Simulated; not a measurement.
ClTl, singlet, at a GFN2-xTB geometry (such geometries of metal compounds can be far from the true shape) (core potentials on Tl).

The input:
Input:
```yaml
crystal:
  periodic: [false, false, false]
  atoms:
    - {symbol: Tl, position_ang: [-0.00000000, -0.00000000, -0.44980442]}
    - {symbol: Cl, position_ang: [0.00000000, 0.00000000, 2.14318575]}
basis:
  gaussian:
    orbitals: def2-TZVP
hamiltonian:
  xc: revpbe
```

### Question
What is the computed number of basis functions (REVPBE/def2-TZVP)?

### Answer
87

### Question
What is the computed total energy (REVPBE/def2-TZVP)?

### Answer
-632.8133 Eh
